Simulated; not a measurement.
Harmonic frequencies (cm⁻¹) at PBE0-D4/def2-TZVP from the program: 239, 266, 343, 443, 503, 571, 649, 672, 672, 931, 942, 1048, 1432, 1699, 2238, 2256, 3131, 3215.

Question: Which molecule is it?
A. `FC1=C=C=CS1`
B. `O[SiH2]B(F)Br`
C. `C=C1[SiH2][Te]1`
D. `C[C@@H]1N[Si@@H]1F`

Answer: C.

Wall times of runs on species here: PBE0-D4/def2-TZVP vibrational analysis (4 runs), 2 to 2.8 min each. They ran on 2 to 4 threads of AMD EPYC 9B14 or Arm Neoverse V1 (where recorded). Some shared hosts; development build.
